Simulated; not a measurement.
Ga(NMe3)2H3 (C₆H₂₁GaN₂). The state is a triplet with charge 0. Geometry PBE-D4/def2-SVP, that of the neutral singlet; atoms count from 1.

Cartesian coordinates in Å:
```
Ga 0.001 -0.002 0.000
N -1.733 -0.715 1.425
C -3.000 -0.429 0.748
C -1.555 -2.153 1.643
C -1.612 0.036 2.676
H -3.881 -0.738 1.362
H -3.030 -0.967 -0.220
H -3.070 0.657 0.541
H -1.587 -2.679 0.669
H -0.563 -2.335 2.101
H -2.346 -2.576 2.309
H -0.617 -0.155 3.125
H -1.692 1.120 2.463
H -2.402 -0.249 3.413
N 1.733 0.716 -1.424
C 1.110 1.393 -2.563
C 2.584 1.630 -0.657
C 2.472 -0.475 -1.847
H 1.869 1.762 -3.296
H 0.514 2.252 -2.199
H 0.425 0.692 -3.078
H 1.976 2.484 -0.298
H 2.989 1.100 0.227
H 3.434 2.021 -1.268
H 2.872 -0.997 -0.955
H 1.784 -1.168 -2.371
H 3.320 -0.221 -2.529
H -0.528 1.510 0.116
H -0.557 -0.961 -1.160
H 1.088 -0.554 1.045
```

At PBE0-D4/def2-TZVP a singlet of charge 0 lies 6.42 eV below the triplet at the same geometry.

Question: Estimate the Mulliken populations of the heavy atoms from the PBE0/def2-TZVP orbitals of the program.

Answer: 
| atom | charge (e) | spin (α − β) |
| --- | --- | --- |
| Ga1 | 0.02 | 0.07 |
| N2 | -0.02 | 0.60 |
| C3 | 0.10 | -0.41 |
| C4 | 0.10 | -0.41 |
| C5 | 0.10 | -0.41 |
| N15 | -0.09 | 0.13 |
| C16 | -0.32 | 0.01 |
| C17 | -0.32 | 0.01 |
| C18 | -0.32 | 0.01 |
Mulliken values and Mayer orders depend strongly on the basis.

Question: Where does the spin sit?

Answer: Summed by element: Ga 0.07, N 0.73, C -1.21, H 2.40, of 2 unpaired in all. Largest on single atoms: N2 0.60, C5 -0.41, C4 -0.41.

Question: And the Mayer bond orders between bonded heavy atoms (over 0.3)?

Answer: N2–C3 0.94 (1.46 Å); N2–C4 0.94 (1.46 Å); N2–C5 0.94 (1.46 Å); N15–C16 0.95 (1.46 Å); N15–C17 0.95 (1.46 Å); N15–C18 0.95 (1.46 Å).
